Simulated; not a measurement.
Reaction (silylene formation by 1,1-elimination): `F[SiH2][CH2][GeH3]` → `F[CH2][GeH3]` + `[SiH2]`

Isolated molecules relaxed with PBE0-D4/def2-TZVP; ΔE leaves out vibrations. CBS: MP2 limit from def2 TZ/QZ plus the TZ coupled-cluster correction, frozen cores. This one scheme is used for every species. Functionals use def2-TZVPP. B3LYP here is the variant with VWN-RPA as its local correlation; programs differ in this. HSE06 is defined as in plane-wave codes. For Ge outer-core shells are correlated without core-valence functions, which leaves a few kJ/mol of doubt a bond. Scalar relativity is left out up to krypton. One conformer a species, not always the lowest.

`F[SiH2][CH2][GeH3]`:

Cartesian coordinates in Å:
```
F -1.545 -2.336 -0.940
Si -0.888 -0.873 -0.990
C 0.029 -0.531 0.578
Ge 0.883 1.237 0.624
H 0.027 -0.842 -2.158
H -1.993 0.099 -1.182
H 0.811 -1.283 0.723
H -0.654 -0.594 1.430
H 1.622 1.416 1.960
H -0.181 2.340 0.485
H 1.890 1.366 -0.531
```

`F[CH2][GeH3]`:

```xyz
8

F     0.978   -1.428   -0.931
C     0.144   -1.006    0.093
Ge   -0.170    0.939   -0.038
H     0.617   -1.258    1.047
H    -0.798   -1.556    0.017
H    -0.836    1.265   -1.382
H    -1.100    1.356    1.115
H     1.165    1.687    0.079
```

`[SiH2]`:

Cartesian coordinates in Å:
```
Si 0.479 0.401 0.341
H -0.891 0.667 -0.274
H 0.412 -1.068 -0.067
```

```csv
level,ΔE (kJ/mol),difference from CCSD(T)/CBS
LDA (SPW92),501.4,7.2
PBE-D4,472.1,-22.1
revPBE-D4,464.7,-29.5
BLYP-D4,455.5,-38.7
r2SCAN-D4,504.0,9.8
B97M-V,481.0,-13.2
B3LYP-D4,473.4,-20.8
r2SCANh-D4,506.8,12.6
r2SCAN0-D4,510.7,16.5
HSE06-D4,488.9,-5.3
BHLYP-D4,492.9,-1.3
CAM-B3LYP-D4,484.6,-9.6
ωB97X-V,489.4,-4.8
B2PLYP,481.3,-12.9
PBE-QIDH,508.0,13.8
PBE,463.6,-30.6
revPBE,445.4,-48.8
BLYP,437.9,-56.3
r2SCAN,501.8,7.6
PBE0,482.0,-12.2
r2SCANh,504.4,10.2
r2SCAN0,508.1,13.9
HSE06,481.8,-12.4
BHLYP,480.6,-13.6
CAM-B3LYP,476.8,-17.4
LC-ωPBE,499.5,5.3
RPA@PBE/def2-TZVPP,454.1,-40.1
MP2/def2-SVP,483.8,-10.4
CCSD(T)/def2-SVP,448.4,-45.8
HF/def2-TZVPP,469.0,-25.2
MP2/def2-TZVPP,515.7,21.5
SCS-MP2/def2-TZVPP,496.3,2.1
CCSD/def2-TZVPP,478.9,-15.3
CCSD(T)/def2-TZVPP,482.4,-11.8
HF/def2-QZVPP,471.7,-22.5
MP2/def2-QZVPP,523.4,29.2
SCS-MP2/def2-QZVPP,504.3,10.1
HF/CBS(def2),472.1,-22.1
MP2/CBS(def2),527.5,33.3
CCSD/CBS(def2),490.7,-3.5
CCSD(T)/CBS,494.2,0
```

Largest T1 diagnostic among the species: 0.014.

In def2-TZVPP, CCSD(T) changes the Hartree–Fock value by +13.4 kJ/mol (the triples alone add +3.5 kJ/mol) and MP2 changes it by +46.7 kJ/mol. From BLYP to BHLYP (50 % exact exchange), in def2-TZVPP and without D4, ΔE moves by +42.7 kJ/mol. At CCSD(T), def2-SVP lies −45.8 kJ/mol from the extrapolated value and def2-TZVPP −11.8 kJ/mol.

CCSD(T)/CBS has its own doubt, a few kJ/mol and more with outer-core shells, so smaller differences from it don't rank the levels.

Wall times of runs on species here (3 to 11 atoms): BLYP-D4/def2-TZVPP single point (3 runs), 0.25 to 2.1 s each on 2 to 4 threads; LC-wPBE/def2-TZVPP single point, 2.4 s on 2 threads; HSE06-D4/def2-TZVPP single point, 3.1 s on 4 threads; r2SCAN-D4/def2-TZVPP single point (3 runs), 0.55 to 4.3 s each on 2 to 4 threads; wB97X-V/def2-TZVPP single point (3 runs), 0.7 to 7.5 s each on 2 to 4 threads; PBE0-D4/def2-TZVP vibrational analysis (3 runs), 0.9 s to 2.2 min each on 2 to 4 threads. The processor was Arm Neoverse V1 (where recorded). Some hosts were shared, so the times are rough. The program was a development build.
